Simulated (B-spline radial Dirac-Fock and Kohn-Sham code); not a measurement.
**Es⁴⁵⁺: scattering cross sections and density moments**

System: einsteinium as Es⁴⁵⁺ in the configuration 1s2 2s2 2p6 3s2 3p6 3d10 4s2 4p6 4d10 4f8.

Input file task.json (cfg lists n, l and occupation; rrms is the nuclear radius in fm):

```json
{"items": [{
  "Z": 99,
  "q": 45,
  "cfg": [[1, 0, 2], [2, 0, 2], [2, 1, 6], [3, 0, 2], [3, 1, 6], [3, 2, 10], [4, 0, 2], [4, 1, 6], [4, 2, 10], [4, 3, 8]],
  "A": 252,
  "rrms": 5.8505,
  "do": ["scatter"],
  "s": [0.0, 0.03, 0.04, 0.05, 0.06, 0.07, 0.09, 0.11, 0.14, 0.17, 0.21, 0.26, 0.33, 0.4, 0.5, 0.62, 0.76, 0.94, 1.16, 1.44, 1.77, 2.19, 2.71],
  "pz": [0, 0.1, 0.13, 0.18, 0.24, 0.33, 0.44, 0.6, 0.81, 1.1, 1.5, 2.0, 2.7, 3.6, 4.8, 6.5, 8.8, 12.0, 16.0, 21.0, 29.0],
  "hv_scatter": [2000, 5000, 8047.8, 10000, 17479.3, 50000, 500000, 1000000]
}]}
```

Run with: `python xray_run.py task.json out`

Method: Dirac-Fock orbitals of the configuration average with a finite nucleus. Computed with a radial atomic solver.

```
Sum of ⟨r⟩                          : 10.30 bohr
Sum of ⟨r²⟩                         : 2.884 bohr²
Sum of ⟨1/r⟩                        : 832.00 per bohr
Langevin diamagnetic susceptibility : -2.28 × 10⁻⁶ cm³/mol
Lamb shielding (α²/3)Σ⟨1/r⟩         : 14770 ppm
```

Coherent scattering is the Thomson cross section weighted by f₀², without anomalous dispersion; incoherent scattering is Klein-Nishina weighted by S. The Lamb formula is the non-relativistic shielding expression. Electron correlation is left out. A dash stands where the photon energy is too low for the impulse approximation behind that column.

```csv
hν (keV),coherent (b),incoherent (b),incoherent per electron (b)
2,1920,–,–
5,1822,–,–
8.0478,1659,–,–
10,1536,–,–
17.4793,1065,6.055,0.112
50,306.0,15.10,0.280
500,6.290,14.76,0.273
1000,1.690,11.14,0.206
```

Incoherent scattering overtakes coherent scattering between 50 and 500 keV.
